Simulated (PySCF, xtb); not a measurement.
Si(NCO)4 (C4N4O4Si), SMILES N([Si](N=C=O)(N=C=O)N=C=O)=C=O.

xtb 6.7.1 with GFN2-xTB at its own geometry gives an orbital gap of 5.45 eV and a dipole moment of 0.00 D.

The structure is a stationary point at B3LYP-D3(BJ)/def2-SVP. The isomer is the one that the SMILES or the coordinates give; other isomers of the formula were not compared. The values are those of a single conformer.

Task: What does PBE/def2-SVP run with PySCF give? (Estimate from the structure and the level; the computed values follow.)

Result: gap 6.24 eV (levels -7.51 and -1.27 eV), dipole 0.00 D.
